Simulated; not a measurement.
Reaction (ligand exchange at the In–F bond): `C[O][In]([CH3])[F]` + H₂S → `C[O][In]([CH3])[SH]` + H–F

Calculated with an electronic-structure code (gas phase, PBE0-D4/def2-TZVP geometries, no zero-point term in ΔE). CBS: MP2 limit from def2 TZ/QZ plus the TZ coupled-cluster correction, frozen cores. This one scheme is used for every species. DFT in def2-TZVPP. HSE06 is defined as in plane-wave codes. Elements past krypton have def2 core potentials. For In outer-core shells are correlated without core-valence functions, which leaves a few kJ/mol of doubt a bond. One conformer a species, not always the lowest.

`C[O][In]([CH3])[F]`:

Z-matrix (Å, degrees):
```
C
O 1 1.408
H 1 1.097 2 109.7
H 1 1.096 2 113.4 3 -120.9
H 1 1.097 2 109.7 3 118.3
In 2 1.966 1 122.6 3 120.8
F 6 1.965 2 106.1 1 0.0
C 6 2.116 2 132.7 1 -179.9
H 8 1.088 6 108.8 2 -174.6
H 8 1.089 6 109.5 2 -54.2
H 8 1.089 6 109.3 2 65.3
```

H₂S:

Z-matrix (Å, degrees):
```
S
H 1 1.341
H 1 1.341 2 92.3
```

`C[O][In]([CH3])[SH]`:

Z-matrix (Å, degrees):
```
C
O 1 1.399
H 1 1.098 2 110.5
H 1 1.101 2 114.0 3 -120.7
H 1 1.098 2 110.3 3 118.8
In 2 1.990 1 123.4 3 118.1
S 6 2.373 2 107.3 1 -179.3
C 6 2.135 2 120.8 1 0.7
H 7 1.345 6 91.2 2 0.1
H 8 1.090 6 109.4 2 46.7
H 8 1.089 6 110.2 2 167.4
H 8 1.091 6 109.3 2 -72.5
```

H–F:

Cartesian coordinates in Å:
```
F 0.267 0.275 0.254
H -0.267 -0.275 -0.254
```

CCSD(T)/CBS gives -5.7 kcal/mol.

(1) Another level gave -4.6 kcal/mol. Which?
A. revPBE-D4/def2-TZVPP
B. B2PLYP/def2-TZVPP
C. MP2/def2-TZVPP
D. HSE06/def2-TZVPP

Largest T1 diagnostic among the species: 0.016.

Answers

(1) A. revPBE-D4 -4.6, MP2/def2-TZVPP -7.6, HSE06 -5.8, B2PLYP -3.5 kcal/mol.

From BLYP to BHLYP (50 % exact exchange), in def2-TZVPP and without D4, ΔE moves by −2.9 kcal/mol. The D4 term adds −1.6 kcal/mol with B3LYP and −0.9 kcal/mol with PBE0; it sums over pairs of atoms, weighted by their polarisabilities, and B3LYP, whose exchange is more repulsive, gets the larger term.

B3LYP here is the variant with VWN-RPA as its local correlation; programs differ in this.

CCSD(T)/CBS has its own doubt, a few kJ/mol and more with outer-core shells, so smaller differences from it don't rank the levels.

Wall times of runs on species here (2 to 12 atoms): revPBE-D4/def2-TZVPP single point (4 runs), 0.15 to 3.4 s each on 2 to 4 threads, plus one NVIDIA H100 GPU for one of the runs; PBE0-D4/def2-TZVPP single point (4 runs), 0.15 to 4.6 s each on 2 to 4 threads, plus one NVIDIA H100 GPU for one of the runs; CCSD(T)/def2-TZVPP single point (4 runs), 0.25 s to 5.6 min each on 2 to 4 threads, plus one NVIDIA H100 GPU for one of the runs; PBE0-D4/def2-TZVP vibrational analysis (4 runs), 1.2 s to 2.9 min each on 2 to 4 threads, plus one NVIDIA H100 GPU for one of the runs. They ran on AMD EPYC 7R13 or Arm Neoverse V2 (where recorded). Some hosts and some GPUs were shared, so the times are rough. The program was a development build.
